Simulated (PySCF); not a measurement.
Deuteron quadrupole couplings in InMe2(malonaldehydate)

Species: InMe2(malonaldehydate), C5H9InO2.
Structure used (PBE0-D3(BJ)/def2-SVP), in Å, numbered top down from 1:
```
atom  x, y, z in Å
In1    0.847   -0.022    0.613
C2     0.240   -0.057    2.670
H3    -0.848    0.088    2.724
H4     0.737    0.738    3.244
H5     0.493   -1.027    3.122
C6     2.603   -0.049   -0.620
H7     2.299   -0.159   -1.671
H8     3.261   -0.886   -0.347
H9     3.163    0.890   -0.508
O10   -0.438    1.510   -0.318
C11   -1.446    1.301   -1.043
C12   -1.998    0.074   -1.433
C13   -1.511   -1.189   -1.069
O14   -0.517   -1.466   -0.348
H15   -1.961    2.209   -1.419
H16   -2.882    0.104   -2.072
H17   -2.072   -2.060   -1.465
```

Level: PBE0/pcSseg-1 (def2-TZVP on In) (PySCF, non-relativistic but for the core potentials past Kr); Q(2H) = 0.00286 b; rigid geometry, the same for H and D, with no vibrational averaging.

Question: Rank these positions by the coupling χzz of a deuteron there, largest first.
A. H17 (hydrogen on carbon)
B. H16 (hydrogen on carbon)
C. H7 (hydrogen on carbon)

Answer: B (208 kHz), C (204 kHz), A (179 kHz).

Give the electric field gradient Vzz (the principal value of largest size), its asymmetry and the 2H coupling at each hydrogen.

```csv
atom,bonded to,bond length (Å),Vzz (au),η,χzz (kHz)
H3,C2,1.099,0.3036,0.04,204
H4,C2,1.099,0.3044,0.04,205
H5,C2,1.100,0.3030,0.03,204
H7,C6,1.099,0.3029,0.04,204
H8,C6,1.099,0.3040,0.04,204
H9,C6,1.100,0.3033,0.04,204
H15,C11,1.109,0.2673,0.04,180
H16,C12,1.091,0.3099,0.15,208
H17,C13,1.110,0.2668,0.04,179
```

How does χzz go with the bond length over the 9 C–H bonds?

A straight-line fit has a slope of -18.2 kHz for each 0.01 Å, with a correlation coefficient of -0.93, over lengths from 1.091 to 1.110 Å. The longer bonds have the smaller couplings here.

Geometry: PBE0-D3(BJ)/def2-SVP, one conformer, isolated molecule. Atoms past krypton carry effective core potentials; spin–orbit coupling is left out. A larger basis could move these couplings by a tenth or more.

The run behind these numbers computed NMR shieldings as well. The run took 43 s (grids of density and orbitals included) on one thread of an Arm Neoverse V2, no GPU, on a shared host, and the process peaked at 1.3 GiB of memory.
